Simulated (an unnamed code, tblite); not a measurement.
Removing and adding an electron: [Cu(C2H2)2]+ (C₄H₄Cu⁺). Total charge 1; singlet. Geometry: B3LYP-D4/def2-SVP. The unnamed code, gas phase; energy differences of separate SCF runs; the oxidised species was run as a doublet alone; the reduced species was run as a doublet alone.

```xyz
9

Cu    0.000    0.000    0.000
C     0.858    1.557   -1.128
C     1.552    0.561   -1.307
H     0.360    2.518   -1.080
H     2.263   -0.214   -1.570
C    -1.551   -1.219    0.736
C    -0.860   -0.898    1.699
H    -2.259   -1.592    0.005
H    -0.364   -0.713    2.645
```

The xTB rows come from tblite. HOMO above LUMO, or a gap near zero within one spin, warns that the state may not be the lowest or that an electron is smeared out.

Problem. Estimate orbital energies and vertical ionisation energies and electron affinities at: GFN1-xTB; GFN2-xTB; PBE-D4/def2-TZVP; r2SCAN-D4/def2-TZVP; PBE0-D4/def2-TZVP.

Solution. 
```csv
level,−HOMO (eV),vertical IE (eV),−LUMO (eV),vertical EA (eV),HOMO–LUMO gap (eV),IE − EA (eV),remarks
GFN1-xTB,16.64,19.70,12.61,9.71,4.04,9.99,–
GFN2-xTB,16.01,20.18,11.09,8.04,4.93,12.14,–
PBE-D4/def2-TZVP,11.95,15.44,7.13,4.44,4.82,11.00,"gap within one spin near zero (+2 doublet), gap within one spin near zero (doublet)"
r2SCAN-D4/def2-TZVP,12.02,15.44,6.89,4.35,5.13,11.09,–
PBE0-D4/def2-TZVP,13.53,15.63,6.06,4.22,7.47,11.42,–
```

   Raw xTB energy differences between charge states are shifted by several eV; the methods need an empirical correction for them.

Timing: 15 timed runs behind this (inputs of 9 atoms), on 1 to 4 threads of Intel Xeon Platinum 8581C. Of these: r2SCAN-D4/def2-TZVP single point in the unnamed code (3 runs), 1.7 to 9 s each on 4 threads. Each time covers all that its run computed. The hosts were shared, and the unnamed code was a development build.
